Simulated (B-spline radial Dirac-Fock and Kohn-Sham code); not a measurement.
**Subshell photoionisation cross sections of Bk⁶⁺ against photon energy**

System: Bk⁶⁺, configuration 1s2 2s2 2p6 3s2 3p6 3d10 4s2 4p6 4d10 4f14 5s2 5p6 5d10 5f5 6s2 6p6.

Input file task.json (cfg lists n, l and occupation; rrms is the nuclear radius in fm):

```json
{"items": [{
  "Z": 97,
  "q": 6,
  "cfg": [[1, 0, 2], [2, 0, 2], [2, 1, 6], [3, 0, 2], [3, 1, 6], [3, 2, 10], [4, 0, 2], [4, 1, 6], [4, 2, 10], [4, 3, 14], [5, 0, 2], [5, 1, 6], [5, 2, 10], [5, 3, 5], [6, 0, 2], [6, 1, 6]],
  "A": 247,
  "rrms": 5.8153,
  "do": ["binding", "quiet", "photo"],
  "hv": [21.22, 58.9, 80, 150, 219.0, 300, 598.0, 1250.0, 2000, 4000, 6000, 23200.0, 45300.0, 59318.2, 68900.0, 161000.0]
}]}
```

Launch: `python xray_run.py task.json out`

Model: independent-particle photoionisation in a Dirac-Hartree-Slater potential with a Latter tail, all multipoles, thresholds from Dirac-Fock ΔSCF. Program: a radial finite-basis atomic code. Values are in kb; a dash marks an energy below the computed threshold. Values for outer subshells far above threshold carry numerical ripple of a few per cent.

```
hν (eV)      2s       4s     4d3/2     4f7/2     5p3/2
    598       –        –         –      1330       126
   1250       –        –       193       774      48.5
   2000       –     19.2       116       220      23.1
   4000       –     7.93      31.8      24.2      7.08
   6000       –     4.22      12.2      5.70      3.23
  23200       –    0.370     0.238    0.0237     0.154
  45300    1.33   0.0923    0.0245   0.00121    0.0259
59318.2   0.765   0.0513   0.00942  0.000353    0.0121
  68900   0.556   0.0367   0.00550  0.000178   0.00789
 161000  0.0799  0.00509  0.000257  3.94e-06  0.000631
```

At 161000 eV the multipoles beyond E1 give 18.6 % of 2s, 20.3 % of 4s, 65.4 % of 4d3/2, 81.5 % of 4f7/2, 44.8 % of 5p3/2.
